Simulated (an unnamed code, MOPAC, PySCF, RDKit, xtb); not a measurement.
Noncovalent pair: HF (SMILES F) (first 2 atoms) with C3H6O (SMILES CC(C)=O); geometry from B3LYP-D3(BJ)/def2-TZVP, rigid monomers moved along the line of their centres of mass till H2···O6 is 1.87 Å.
(charge 0, multiplicity 1):
```xyz
12

F      0.54772    -0.26638     0.36995
H     -0.02770    -0.29931     1.12957
C      1.27488     0.04048     3.79491
C     -0.20941    -0.20240     3.82216
C     -0.87354    -0.27365     5.16947
O     -0.86362    -0.33520     2.80228
H      1.46611     1.07015     4.11117
H      1.78135    -0.60903     4.51149
H      1.67682    -0.10601     2.79550
H     -1.95489    -0.29090     5.05975
H     -0.54600    -1.18342     5.68047
H     -0.56726     0.56763     5.79455
```

Interaction energies are E(AB) − E(A) − E(B) at the monomers' geometry in the complex; basis-set methods are counterpoise corrected. Rows marked so take none. RDKit's UFF carries no charges.

Frozen-core correlation. Rows in 3-21G, 6-31G* carry no dispersion term and start afresh at each structure (6-31G* with six Cartesian d functions). The state that PM3 reach isn't checked.

The values were computed with the unnamed code with Gaussian orbitals; MOPAC for PM3 (differences of heats of formation); PySCF for 3-21G rows, 6-31G* rows, the dispersion terms; RDKit for the force fields; xtb for the GFN methods. Values without a source in brackets are computed.

| level | interaction energy (meV) |
|---|---|
| UFF | 1206.9 |
| PM3 | -231.0 |
| GFN2-xTB | -455.6 |
| BP86/6-31G* (no counterpoise) | -529.2 |
| r2SCAN/def2-TZVPPD | -485.1 |
| B3LYP/3-21G (no counterpoise) | -734.5 |
| B3LYP/6-31G* (no counterpoise) | -560.8 |
| PBE0-D3(BJ)/def2-TZVPPD | -490.2 |
| CCSD(T)/aug-cc-pVDZ | ___ |

Question: Some entries are withheld; supply them.

Answer: 
- CCSD(T)/aug-cc-pVDZ, interaction energy (meV): -419.2
